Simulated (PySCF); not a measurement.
The same groups moved round the core (cyclohexane boryl+boryl). All species are isolated molecules in the gas phase. One relaxed conformer stands for each flexible species; it need not be the lowest. Strings in code marks are SMILES.

Method: B3LYP-D3(BJ)/def2-TZVP // B3LYP-D3(BJ)/def2-SVP (PySCF 2.14.0). All candidates: neutral, multiplicity 1. B3LYP has the VWN-RPA correlation part, as in Gaussian. Excitations are Tamm–Dancoff values on a coarser integration grid. The basis has no diffuse functions, so Rydberg states are missing or too high.

The HOMO is -7.78 eV and the T1 excitation (TDA) comes out as 3.46 eV. The LUMO is -2.66 eV.

Problem. Say which member has these values.
(A) `B[C@H]1CC[C@@H](B)CC1`
(B) `B[C@@H]1CCCC[C@H]1B`
(C) `B[C@H]1CC[C@H](B)CC1`
(D) `BC1(B)CCCCC1`

Solution. D, `BC1(B)CCCCC1`. The others give `B[C@H]1CC[C@H](B)CC1`: -7.99 eV, 4.86 eV, -1.48 eV; `B[C@@H]1CCCC[C@H]1B`: -7.77 eV, 4.60 eV, -1.54 eV; `B[C@H]1CC[C@@H](B)CC1`: -7.87 eV, 4.76 eV, -1.53 eV
